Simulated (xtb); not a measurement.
F2, charge +1, doublet, at a GFN2-xTB geometry (a state made from the parent by changing its charge; the spin is typed, not shown lowest); GFN2-xTB in xtb.

Starting point, a job that works:

xtb was given this input:
```
$ xtb mol.xyz --gfn 2 --chrg 1 --uhf 1 --json

# file mol.xyz
2

F     -0.00000000    -0.00000000    -0.64677315
F      0.00000000     0.00000000     0.64677315
```

It converges to -8.53807 Eh.

Edit:
```diff
-$ xtb mol.xyz --gfn 2 --chrg 1 --uhf 1 --json
+$ xtb mol.xyz --gfn 2 --chrg 1 --uhf 2 --json
```

Question: Predict the outcome of the edited job.

Answer: --uhf was given the multiplicity, not the number of unpaired electrons. The program accepts it and gives the same energy as the correct input, -8.53807 Eh, so here the slip does no harm.

Edit:
```diff
-$ xtb mol.xyz --gfn 2 --chrg 1 --uhf 1 --json
+$ xtb mol.xyz --gfn 2 --chrg 1 --uhf 1 --optimise --json
```

Question: What does the program do after this edit?

Answer: An option is misspelt. The program ignores the option; the run is otherwise unchanged.

Edit:
```diff
-F     -0.00000000    -0.00000000    -0.64677315
+F    -0,00000000   -0.00000000   -0.64677315
```

Question: Predict the outcome of the edited job.

Answer: The x and y coordinates of atom 1 have decimal commas, but both are zero, so nothing is lost after the comma. The program accepts it and gives the same energy as the correct input, -8.53807 Eh, so here the slip does no harm.

Edit:
```diff
 # file mol.xyz
-2
+1
```

Question: Predict the outcome of the edited job.

Answer: The first line of the XYZ file counts one atom too few. The run ends without an error, but with the wrong result: -3.70837 Eh against -8.53807 Eh for the correct input (4.83 Eh). Signs: gap 0.00 eV in place of 7.15 eV.
